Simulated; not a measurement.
Reactions of C₂H₈BNS (`CBSCN`).

Isolated molecules relaxed with PBE0-D4/def2-TZVP; ΔE leaves out vibrations. CBS: MP2 limit from def2 TZ/QZ plus the TZ coupled-cluster correction, frozen cores. This one scheme is used for every species. DFT in def2-TZVPP. For Se outer-core shells are correlated without core-valence functions, which leaves a few kJ/mol of doubt a bond. Scalar relativity is left out up to krypton. Each species was taken in one conformer, which may not be the lowest.

```json
{"reaction": "`CBSCN` + `BCCB` → `BCCBC` + `BSCN`", "ωB97M-V (kJ/mol)": "25", "ωB97X-V (kJ/mol)": "19"}
{"reaction": "`CBSCN` + CH₃OH → `CBOC` + `NCS`", "ωB97M-V (kJ/mol)": "-39", "ωB97X-V (kJ/mol)": "-39"}
{"reaction": "`CBSCN` + `O[Si](O)(Cl)Cl` → `CO[Si](O)(Cl)Cl` + `BSCN`", "ωB97M-V (kJ/mol)": "109", "ωB97X-V (kJ/mol)": "104"}
{"reaction": "`CBSCN` + `BNC` → `BN(C)CN` + `CBS`", "ωB97M-V (kJ/mol)": "11", "ωB97X-V (kJ/mol)": "10"}
{"reaction": "`CBSCN` + `OC=[Se]` → `NCOC=[Se]` + `CBS`", "ωB97M-V (kJ/mol)": "-16", "ωB97X-V (kJ/mol)": "-20"}
{"reaction": "`CBSCN` + `CNC=O` → `CN(C)C=O` + `BSCN`", "ωB97M-V (kJ/mol)": "78", "ωB97X-V (kJ/mol)": "74"}
{"reaction": "`CBSCN` + `BS[SiH2]C` → `BS[SiH2]BC` + `CSCN`", "ωB97M-V (kJ/mol)": "173", "ωB97X-V (kJ/mol)": "167"}
```

Problem. Give the CCSD(T)/CBS values in the same order. (Estimate.)

Solution. Computed: 23, -36, 110, 12, -13, 76, 170 kJ/mol.

Largest T1 diagnostic: 0.017, for `OC=[Se]`.

Wall-clock times of runs on species here (5 to 15 atoms): PBE0-D4/def2-TZVPP single point (19 runs), 0.85 to 6.5 s each on 2 to 4 threads, plus one NVIDIA H100 GPU for one of the runs; PBE0-D4/def2-TZVP vibrational analysis (14 runs), 28 s to 3.6 min each on 2 to 4 threads. They ran on various AMD EPYC, Arm Neoverse and Intel Xeon processors (where recorded). Some hosts and some GPUs were shared, so the times are rough. The program was a development build.
